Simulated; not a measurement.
All-electron atom: Au V in [Kr] 4d10 4f14 5s2 5p5 5d7 6p1 (not the ground configuration). Method: scalar-relativistic Kohn-Sham, r2SCAN, spin-polarised, spherical densities, finite nucleus; open shells are filled with parallel spins first (spin-orbit coupling, left out, can overturn this in heavy ions); meta-GGA in the generalised Kohn-Sham scheme; Fermi nuclear charge, rms radius 5.4371 fm; computed with a radial shooting solver on a logarithmic mesh with Libxc functionals.

Unscreened Slater integrals over Kohn-Sham orbitals (cm^-1). They are taken over the spin-up orbitals.

| integral | value |
|---|---|
| F0(6p,6p) | 79281 |
| F2(6p,6p) | 43773 |
| F0(6p,5d) | 95116 |
| F2(6p,5d) | 34126 |
| G1(6p,5d) | 13231 |
| G3(6p,5d) | 11787 |
| F0(6p,5p) | 98462 |
| F2(6p,5p) | 27497 |
| G0(6p,5p) | 5146.6 |
| G2(6p,5p) | 7129.5 |
| F0(6p,4f) | 104870 |
| F2(6p,4f) | 13680 |
| G2(6p,4f) | 3352.4 |
| G4(6p,4f) | 3155.2 |
| F0(5d,5d) | 148360 |
| F2(5d,5d) | 78670 |
| F4(5d,5d) | 52864 |
| F0(5d,5p) | 164450 |
| F2(5d,5p) | 84123 |
| G1(5d,5p) | 102590 |
| G3(5d,5p) | 64122 |
| F0(5d,4f) | 189170 |
| F2(5d,4f) | 47359 |
| F4(5d,4f) | 22577 |
| G1(5d,4f) | 15506 |
| G3(5d,4f) | 14915 |
| G5(5d,4f) | 12027 |
| F0(5p,5p) | 188770 |
| F2(5p,5p) | 102360 |
| F0(5p,4f) | 231730 |
| F2(5p,4f) | 72714 |
| G2(5p,4f) | 27396 |
| G4(5p,4f) | 23327 |
| F0(4f,4f) | 403290 |
| F2(4f,4f) | 200660 |
| F4(4f,4f) | 127870 |
| F6(4f,4f) | 92577 |

Derived for the open shells (J is the average intra-shell exchange parameter used in DFT+U). 5p: J = F2/5 = 20470 cm^-1. 5d: Racah B = F2/49 - 5 F4/441 = 1006 cm^-1, C = 35 F4/441 = 4196 cm^-1, C/B = 4.17, F4/F2 = 0.672, J = (F2 + F4)/14 = 9395 cm^-1. 6p: J = F2/5 = 8755 cm^-1.

The run behind this took 0.28 s of wall time on one thread (processor not recorded).
